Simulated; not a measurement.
Species: the magnesium ion Mg+. Configuration: [Ne] 3s0.75 4s0.25 (fractional occupations, a model configuration). All-electron calculation, Dirac Kohn-Sham, XLYP, spin-unpolarised, spherical densities, finite nucleus; Fermi nuclear charge, rms radius 3.057 fm. Program: a radial shooting solver on a logarithmic mesh with Libxc functionals.

Normalised radial functions P(r) = r R(r) (large component), r in bohr:

```
   r/bohr * 2s1/2, o 2p1/2, + 4s1/2 (the largest magnitude, 1.24, reaches the edge; | marks zero, & curves that meet)
 0.009433                             &   *
  0.01081                             o+  *
  0.01238                             o+   *
  0.01419                             o+   *
  0.01625                             o+    *
  0.01862                             o+     *
  0.02133                             o+     *
  0.02444                             |&      *
    0.028                             |&       *
  0.03208                             |&        *
  0.03675                             |&        *
  0.04211                             |+o        *
  0.04824                             |+o         *
  0.05527                             |+ o        *
  0.06332                             | +o        *
  0.07255                             |+  o       *
  0.08312                             |+   o      *
  0.09523                             |+    o    *
   0.1091                             |+      o *
    0.125                             |+      *o
   0.1432                             |+   *     o
   0.1641                             + *          o
    0.188                            *+              o
   0.2153                        *   +|                o
   0.2467                   *        +|                  o
   0.2827               *           + |                    o
   0.3264          *                + |                      o
    0.374       *                  +  |                       o
   0.4285    *                     +  |                        o
   0.4909  *                       +  |                        o
   0.5624  *                       +  |                        o
   0.6444   *                       + |                      o
   0.7382     *                      +|                     o
   0.8458        *                    +                  o
    0.969            *                |+              o
     1.11               *             | +           o
    1.272                   *         |  +       o
    1.457                      *      |    +  o
    1.669                         *   |    +o
    1.913                          *  |   o +
    2.191                            *| o  +
    2.511                            *|o  +
    2.876                             *o+
    3.295                             &
    3.775                          +  &
    4.325                       +     &
    4.955                     +       &
    5.677                    +        &
    6.505                   +         &
    7.452                    +        &
    8.538                     +       &
    9.782                       +     &
    11.21                         +   &
    12.84                           + &
    14.71                            +&
    16.85                             &
    19.31                             &
    22.12                             &
```

2s1/2: eigenvalue -90.200 eV, 1 radial node at r = 0.179 bohr, <r> = 0.697 bohr, 90 % of the charge inside 1.11 bohr. 2p1/2: eigenvalue -57.308 eV, 0 radial nodes, <r> = 0.686 bohr, 90 % of the charge inside 1.17 bohr. 4s1/2: eigenvalue -4.023 eV, 3 radial nodes at r = 0.176, 0.873, 3.26 bohr, <r> = 6.92 bohr, 90 % of the charge inside 10.0 bohr.

Timing: the run behind this took 0.07 s of wall time on one thread (processor not recorded).
